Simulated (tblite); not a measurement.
Isomers of C5H5F2O (doublet state). Calculated harmonic vibrations of the isolated species, GFN2-xTB (tblite), most abundant isotopes, no scaling. Against measured fundamentals such values can be off by several per cent, at times by over 20. One conformer each. Open shells enter through the occupations alone, without spin polarisation, and single modes of such species can be off by tens of per cent.

Electronic energies: GFN2-xTB at the same geometries; isomer energies are rough at this level and their order can be wrong.

```csv
SMILES,"electronic energy, lowest = 0 (kJ/mol)"
CO[C@@H](F)[C]1C=C1F,310.4
FC(F)[C@@H]1[CH]C=CO1,0.0
FC(F)C1=[C]CCO1,159.7
```

Task: How do GFN2-xTB zero-point energies change the relative energies?

Result: 
```
               SMILES  ZPE (kJ/mol)  of it from modes above 1550 cm⁻¹  electronic (kJ/mol)  with ZPE, lowest = 0 (kJ/mol)  lowest mode (cm⁻¹)  rings
FC(F)[C@@H]1[CH]C=CO1         233.3                              91.6                  0.0                            0.0                  54      1
      FC(F)C1=[C]CCO1         235.4                              98.8                159.7                          161.8                  25      1
 CO[C@@H](F)[C]1C=C1F         225.8                             100.8                310.4                          302.9                  29      1
```

The zero-point energies span 9.6 kJ/mol, from `CO[C@@H](F)[C]1C=C1F` to `FC(F)C1=[C]CCO1`. The order is unchanged.

Timing: 3 timed runs behind this (GFN2-xTB harmonic vibrations; inputs of 13 atoms) took 0.25 to 0.34 s of wall time each, on one thread of Arm Neoverse V1 or Arm Neoverse V2. The hosts were shared with other jobs, which can slow a run.
